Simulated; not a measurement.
Compare A (`CC1(O)[SiH2]S1`) with its isomer B (`OC1(S)C[SiH2]1`).

Gas-phase electronic energies from the program, PBE0-D4/def2-TZVP geometries. CCSD(T)/CBS adds triple-zeta CCSD(T) − MP2 to the extrapolated MP2 energy (def2 sets, frozen cores). DFT in def2-TZVPP. B3LYP here is the variant with VWN-RPA as its local correlation; programs differ in this. Each species was taken in one conformer, which may not be the lowest.

**Question.** Which isomer does CCSD(T)/CBS put lower? Give the gap. (An estimate is asked.)

**Answer.** The program gave: A, by 123.5 kJ/mol.

**Question.** Give E(B) − E(A) in kJ/mol with LDA (SPW92), BLYP-D4, CCSD(T)/def2-SVP, B2PLYP, ωB97M-V, B3LYP-D4, CCSD(T)/def2-TZVPP. (An estimate is asked.)

**Answer.** The program gave: LDA (SPW92) 115.6, BLYP-D4 121.0, CCSD(T)/def2-SVP 117.3, B2PLYP 123.3, ωB97M-V 117.3, B3LYP-D4 121.1, CCSD(T)/def2-TZVPP 121.0. None reverses the order clearly.

**Question.** Does the order hold for the free energy at 298.15 K (harmonic terms from PBE0-D4)? (Estimate.)

**Answer.** The program gave: Yes: G(B) − G(A) = +114.2 kJ/mol, for one conformer each.

Largest T1 diagnostic: 0.013.

Leaving LDA and LC-ωPBE aside and taking each functional with its dispersion term where it has one, the values, not all of them listed here, spread over 11.7 kJ/mol, from CAM-B3LYP-D4 to B97M-V. LDA lies −6.2 kJ/mol from PBE without D4. At CCSD(T), def2-SVP lies −6.2 kJ/mol from the extrapolated value and def2-TZVPP −2.5 kJ/mol.

Wall-clock times of runs on species here (11 atoms): BLYP-D4/def2-TZVPP single point (2 runs), 1.9 to 2.4 s each; CAM-B3LYP-D4/def2-TZVPP single point (2 runs), 3.3 to 4.4 s each; wB97M-V/def2-TZVPP single point (2 runs), 11 to 14 s each; PBE0-D4/def2-TZVP vibrational analysis (2 runs), 2.3 to 3.1 min each. They ran on 4 threads of Arm Neoverse V2. The hosts were shared, so the times are rough. The program was a development build.
